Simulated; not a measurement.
Values are calculated unless marked as measured or tabulated.
All-electron atom: a nucleus of charge 94.7 with 93 electrons in [Rn] 5f7.

Level of theory: scalar-relativistic Kohn-Sham, LDA (Slater exchange, Perdew-Wang correlation), spin-polarised, spherical densities, finite nucleus; open shells are filled with parallel spins first (spin-orbit coupling, left out, can overturn this in heavy ions); Fermi nuclear charge, rms radius 5.9048 fm (a radial shooting solver on a logarithmic mesh with Libxc functionals).

Energy parts (Ry):
total: -60208.6174
kinetic: 71562.2582
electron-nucleus: -153084.8905
Hartree: 22279.5802
exchange-correlation: -965.5653

Orbitals (lengths in bohr, moments of r in powers of bohr):
orbital  occ.  eigenvalue (Ry)      <r>      <r^2>
1s up       1        -9139.066  0.01309  0.0002415
1s down     1        -9139.066  0.01309  0.0002415
2s up       1        -1728.661  0.05490   0.003592
2s down     1        -1728.658  0.05490   0.003592
2p up       3        -1423.086  0.05153   0.003258
2p down     3        -1423.083  0.05153   0.003258
3s up       1        -440.9724   0.1417    0.02301
3s down     1        -440.9231   0.1417    0.02301
3p up       3        -356.7023   0.1465    0.02493
3p down     3        -356.6512   0.1465    0.02493
3d up       5        -286.4395   0.1334    0.02080
3d down     5        -286.3982   0.1334    0.02080
4s up       1        -114.6053   0.3059     0.1055
4s down     1        -114.5685   0.3059     0.1055
4p up       3        -87.08805   0.3306     0.1241
4p down     3        -87.05400   0.3306     0.1241
4d up       5        -60.42000   0.3424     0.1348
4d down     5        -60.38266   0.3424     0.1348
4f up       7        -32.54965   0.3359     0.1317
4f down     7        -32.49727   0.3358     0.1316
5s up       1        -26.28704   0.6306     0.4445
5s down     1        -26.12040   0.6292     0.4425
5p up       3        -17.64062   0.7118     0.5686
5p down     3        -17.42977   0.7097     0.5655
5d up       5         -8.83404   0.8321     0.7865
5d down     5         -8.58144   0.8295     0.7822
5f up       7         -0.99290    1.352      2.288
5f down     0         -0.74728    1.439      2.682
6s up       1         -4.52574    1.395      2.175
6s down     1         -4.27248    1.408      2.218
6p up       3         -2.50176    1.744      3.427
6p down     3         -2.30740    1.780      3.578

The highest occupied level is 5f up at -13.509 eV. The spin density at the nucleus is -22.27 e/bohr^3 (1s 0.03, 2s -3.23, 3s -14.48, 4s 10.77, 5s -62.89, 6s 47.52).

The run behind this took 0.33 s of wall time on one thread (processor not recorded).
